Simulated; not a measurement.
Reactions of `[BH2][Zn][F]`.

Gas-phase electronic energies from the program, PBE0-D4/def2-TZVP geometries. CCSD(T)/CBS adds triple-zeta CCSD(T) − MP2 to the extrapolated MP2 energy (def2 sets, frozen cores). This one scheme is used for every species. Functionals use def2-TZVPP. Elements past krypton have def2 core potentials. For Sn outer-core shells are correlated without core-valence functions, which leaves a few kJ/mol of doubt a bond. Scalar relativity is left out up to krypton. One conformer a species, not always the lowest. Close contacts that the SMILES don't draw, and that count in the energies: Cl···B 2.37 Å in `BC(=O)CCl`; Cl···B 2.10 Å in `[BH2][SnH2][CH2]Cl`.

```json
{"reaction": "`[BH2][Zn][F]` + NH₃ → `[BH2][Zn][NH2]` + H–F", "CCSD(T)/CBS(def2) (kcal/mol)": "17.2"}
{"reaction": "`[BH2][Zn][F]` + `CC` → `[BH2][Zn][CH2]C` + H–F", "CCSD(T)/CBS(def2) (kcal/mol)": "31.7"}
{"reaction": "`[BH2][Zn][F]` + `O=CCCl` → `BC(=O)CCl` + `[F][ZnH]`", "CCSD(T)/CBS(def2) (kcal/mol)": "-3.9"}
{"reaction": "`[BH2][Zn][F]` + `NBC1N[SiH2]1` → `[BH2][Zn][NH2]` + `FBC1N[SiH2]1`", "CCSD(T)/CBS(def2) (kcal/mol)": "?"}
{"reaction": "`[BH2][Zn][F]` + H₂O → `[BH2][Zn][OH]` + H–F", "CCSD(T)/CBS(def2) (kcal/mol)": "9.9"}
{"reaction": "`[BH2][Zn][F]` + `NCCN` → `BNCCN` + `[F][ZnH]`", "CCSD(T)/CBS(def2) (kcal/mol)": "-41.8"}
{"reaction": "`[BH2][Zn][F]` + `[CH3][SnH2][CH2]Cl` → `[BH2][SnH2][CH2]Cl` + `[CH3][Zn][F]`", "CCSD(T)/CBS(def2) (kcal/mol)": "?"}
{"reaction": "`[BH2][Zn][F]` + `O[SiH3]` → `[F][Zn][O][SiH3]` + BH₃", "CCSD(T)/CBS(def2) (kcal/mol)": "?"}
{"reaction": "`[BH2][Zn][F]` + `CSC(C)(C)C` → `BC(C)(C)C` + `C[S][Zn][F]`", "CCSD(T)/CBS(def2) (kcal/mol)": "-25.8"}
```

(1) Fill in the missing values. (Best estimate.)

Largest T1 diagnostic: 0.018, for `[F][ZnH]`.

## Answers

(1) The program gave: `[BH2][Zn][F]` + `NBC1N[SiH2]1` → `[BH2][Zn][NH2]` + `FBC1N[SiH2]1`: +13.2 kcal/mol; `[BH2][Zn][F]` + `[CH3][SnH2][CH2]Cl` → `[BH2][SnH2][CH2]Cl` + `[CH3][Zn][F]`: -3.6 kcal/mol; `[BH2][Zn][F]` + `O[SiH3]` → `[F][Zn][O][SiH3]` + BH₃: -12.5 kcal/mol.

Wall-clock times of runs on species here (2 to 18 atoms): PBE0-D4/def2-TZVPP single point (24 runs), 0.15 to 3.8 s each on 2 to 4 threads, plus one NVIDIA H100 GPU for one of the runs; CCSD(T)/def2-TZVPP single point (16 runs), 0.25 s to 18 min each on 2 to 4 threads, plus one NVIDIA H100 GPU for one of the runs. They ran on various AMD EPYC, Arm Neoverse and Intel Xeon processors (where recorded). Some hosts and some GPUs were shared, and the program was a development build.
